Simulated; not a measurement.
Ionisation ladder of tin, from Sn22+ to Sn43+. Each ion is in the ground configuration listed by NIST, and IE = E(next ion) - E(this ion). Calculated with a radial shooting solver on a logarithmic mesh with Libxc functionals: non-relativistic Kohn-Sham, PBE, spin-polarised, spherical densities, point nucleus; open shells are filled with parallel spins first (spin-orbit coupling, left out, can overturn this in heavy ions); relativity is left out, which matters for an element this heavy.

species  configuration  E (hartree)  IE, Delta-SCF (eV)  <r> HOMO (bohr)  IE, NIST (eV)       kind  error (eV)
Sn22+        [Ar] 3d10  -5811.95357              1134.1            0.305           1127     theory        +7.1
Sn23+         [Ar] 3d9  -5770.27643              1204.5            0.301           1195     theory        +9.5
Sn24+         [Ar] 3d8  -5726.01334              1276.1            0.297           1269     theory        +7.1
Sn25+         [Ar] 3d7  -5679.11882              1348.8            0.293           1347     theory        +1.8
Sn26+         [Ar] 3d6  -5629.55115              1422.5            0.290           1421     theory        +1.5
Sn27+         [Ar] 3d5  -5577.27377              1519.6            0.285           1508     theory       +11.6
Sn28+         [Ar] 3d4  -5521.42968              1598.0            0.281           1596     theory        +2.0
Sn29+         [Ar] 3d3  -5462.70274              1677.6            0.278           1676     theory        +1.6
Sn30+         [Ar] 3d2  -5401.05041              1758.3            0.275           1763     theory        -4.7
Sn31+         [Ar] 3d1  -5336.43419              1839.8            0.271           1844     theory        -4.2
Sn32+             [Ar]  -5268.82116              2067.2            0.306           2074  semi-emp.        -6.8
Sn33+     [Ne] 3s2 3p5  -5192.85327              2138.9            0.304           2142  semi-emp.        -3.2
Sn34+     [Ne] 3s2 3p4  -5114.24932              2209.8            0.302           2227  semi-emp.       -17.2
Sn35+     [Ne] 3s2 3p3  -5033.04125              2304.2            0.299           2326  semi-emp.       -21.8
Sn36+     [Ne] 3s2 3p2  -4948.36209              2378.5            0.297           2443  semi-emp.       -64.5
Sn37+     [Ne] 3s2 3p1  -4860.95264              2451.9            0.295           2499  semi-emp.       -47.1
Sn38+         [Ne] 3s2  -4770.84857              2603.1            0.308           2687  semi-emp.       -83.9
Sn39+         [Ne] 3s1  -4675.18793              2681.6            0.306         2762.5  semi-emp.       -80.9
Sn40+             [Ne]  -4576.64050              6395.2            0.110           6421  semi-emp.       -25.8
Sn41+     [He] 2s2 2p5  -4341.62101              6597.3            0.109           6631  semi-emp.       -33.7
Sn42+     [He] 2s2 2p4  -4099.17525              6796.5            0.108           6859  semi-emp.       -62.5
Sn43+     [He] 2s2 2p3  -3849.41029              7068.6            0.107           7080  semi-emp.       -11.4

Reference values: NIST Atomic Spectra Database (exp. = measured, semi-emp. = semi-empirical, theory = theoretical value adopted there). The ionisation energy per charge of the ion left behind rises most, in proportion, at Sn40+ ([Ne]), from 67.040 to 155.98 eV. Against the entries that are not theoretical the mean signed error is -1.2 % and the largest -3.1 %. Relativity is left out here, which matters for elements this heavy. Open shells are spherical and high-spin; term and fine-structure splittings are not resolved.

Cost: 23 timed runs behind this took 0.06 to 0.13 s of wall time each (median 0.1 s), on one thread (processor not recorded).
